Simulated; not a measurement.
Reactions of CH$_{3}$FGeO, SMILES `[F][GeH]1[CH2][O]1`.

Gas-phase electronic energies from the program, PBE0-D4/def2-TZVP geometries. CCSD(T)/CBS is the MP2 limit (def2-TZVPP, def2-QZVPP) plus CCSD(T) − MP2 in def2-TZVPP, frozen cores. DFT in def2-TZVPP. For Ge outer-core shells are correlated without core-valence functions, which leaves a few kJ/mol of doubt a bond. Scalar relativity is left out up to krypton. Each species was taken in one conformer, which may not be the lowest.

| reaction | PBE0-D4 (kcal/mol) | ωB97X-V (kcal/mol) |
| --- | --- | --- |
| `[F][GeH]1[CH2][O]1` + `Cl[SiH2]B1CN1` → `Cl[SiH2][GeH]1[CH2][O]1` + `FB1CN1` | -20.6 | -17.7 |
| `[F][GeH]1[CH2][O]1` + `C=CB(S)Cl` → `[F][Ge]1([SH])[CH2][O]1` + `C=CBCl` | 8.1 | 7.3 |
| `[F][GeH]1[CH2][O]1` + `CO[SiH](N)[SiH3]` → `[SiH3][GeH]1[CH2][O]1` + `CO[SiH](N)F` | -33.1 | -32.5 |
| `[F][GeH]1[CH2][O]1` + `O/C=C(\O)F` → `[OH][Ge]1([F])[CH2][O]1` + `C=C(O)F` | -24.1 | -25.7 |

Q: Give the CCSD(T)/CBS values in the same order. (Estimate.)

A: The calculation gave: -19.6, 7.5, -35.8, -27.1 kcal/mol.

Largest T1 diagnostic: 0.015, for `[SiH3][GeH]1[CH2][O]1`.

Wall-clock times of runs on species here: CCSD(T)/def2-TZVPP single point (13 runs), 3.6 s to 3.8 min each. They ran on 2 to 4 threads of various AMD EPYC and Arm Neoverse processors (where recorded), plus one NVIDIA H100 GPU for one of the runs. Some shared hosts and GPUs; development build.
